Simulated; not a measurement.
Ga(H)2(NMe2) (C₂H₈GaN), SMILES C[N](C)[GaH2].

Geometry: ωB97X-D3(BJ)/def2-SVP. The structure was generated by enumeration; whether it is a known compound was not checked.

Two levels are set side by side: PBE/def2-SVPD and CAM-B3LYP/def2-SVPD. Energy differences of separate SCF runs at the same geometry; the states with an electron removed or added have multiplicity 2 and 2. Differences are taken from unrounded values.

| quantity | PBE |
|---|---|
| vertical ionisation energy (eV) | 8.28 |
| vertical singlet–triplet gap (eV) | 3.88 |

Problem. These are the PBE values. What does CAM-B3LYP give? (Estimate from the structure and the level; the computed values follow.)

Solution. 
```tsv
quantity	CAM-B3LYP	PBE minus CAM-B3LYP
vertical ionisation energy (eV)	8.33	-0.06
vertical singlet–triplet gap (eV)	3.96	-0.08
```
